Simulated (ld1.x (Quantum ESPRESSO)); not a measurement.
# Building the TM potential for americium (PBE, scalar-relativistic).

- Element: Am (Z = 95)
- Generator: ld1.x (Quantum ESPRESSO) 7.5
- Type: norm-conserving Troullier–Martins (Kleinman–Bylander form)
- Functional: PBE
- Relativity: scalar-relativistic
- Frozen core: [Rn] 5f6
- Valence charge: 3
- Reference configuration: 6d1 7s2 7p0
- Partial waves: 7s (bound): rc 3.20 bohr; 7p (bound, empty): rc 3.70 bohr; 6d (bound): rc 3.55 bohr
- Local potential: all-electron potential smoothed inside 2.70 bohr (lloc = -2)
- Core correction: none

Poles of the logarithmic derivatives, all-electron (AE) and pseudo (PS). s: poles at 0.4, 4.2 (AE) and 0.1, 0.5, 3.9 (PS) Ry. p: poles at -1.8, 1.4 (AE) and 0.5, 1.9 (PS) Ry. d: poles at 0.1, 3.0 (AE) and 0.1, 3.0 (PS) Ry. Test radius 4.01 bohr.

- Cutoffs needed: 10 Ry and 12 Ry (the cutoffs (Ry, on a coarse ladder) from which the occupation-weighted sum of valence levels, in a spherical-Bessel basis at the reference potential, stays within 10 and 1 mRy of its value at 400 Ry)
- Ghost test: no extra level below or beside the all-electron valence levels (s, p, d, f tested) (spherical-Bessel basis up to 400 Ry, 20 bohr box)
- Largest excitation error: +159 meV (all-electron minus pseudo) for 6d1 7s0 7p0, out of 7 test configurations

Time and hardware: the run behind this took 2 s on one thread (processor not recorded).
